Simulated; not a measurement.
Neutral oganesson, 118 electrons, occupied as [Rn] 5f14 6d9 7s2 7p6 6f1 (a chosen configuration; the ground configuration is not known). All-electron calculation, Dirac Kohn-Sham, Wu-Cohen GGA, spin-unpolarised, spherical densities, point nucleus; open shells are shared between the two j in proportion to 2j + 1. Program: a radial shooting solver on a logarithmic mesh with Libxc functionals.

Unscreened Slater integrals over Kohn-Sham orbitals (cm^-1). Large and small components are both included.

F0(6f7/2,6f7/2): 11664
F2(6f7/2,6f7/2): 6627.1
F4(6f7/2,6f7/2): 4492.6
F6(6f7/2,6f7/2): 3353.5
F0(6f7/2,6f5/2): 11676
F2(6f7/2,6f5/2): 6621.1
F4(6f7/2,6f5/2): 4486.5
G2(6f7/2,6f5/2): 6621.0
G4(6f7/2,6f5/2): 4486.5
G6(6f7/2,6f5/2): 3346.5
F0(6f7/2,7p3/2): 14604
F2(6f7/2,7p3/2): 920.97
G2(6f7/2,7p3/2): 202.46
G4(6f7/2,7p3/2): 130.89
F0(6f7/2,7p1/2): 14632
G4(6f7/2,7p1/2): 82.720
F0(6f5/2,6f5/2): 11689
F2(6f5/2,6f5/2): 6615.3
F4(6f5/2,6f5/2): 4480.5
F0(6f5/2,7p3/2): 14696
F2(6f5/2,7p3/2): 963.44
G2(6f5/2,7p3/2): 235.58
G4(6f5/2,7p3/2): 152.66
F0(6f5/2,7p1/2): 14732
G2(6f5/2,7p1/2): 156.65
F0(7p3/2,7p3/2): 73970
F2(7p3/2,7p3/2): 40643
F0(7p3/2,7p1/2): 83027
G2(7p3/2,7p1/2): 35215
F0(7p1/2,7p1/2): 99081

Run time: the run behind this took 1 s of wall time on one thread (processor not recorded).
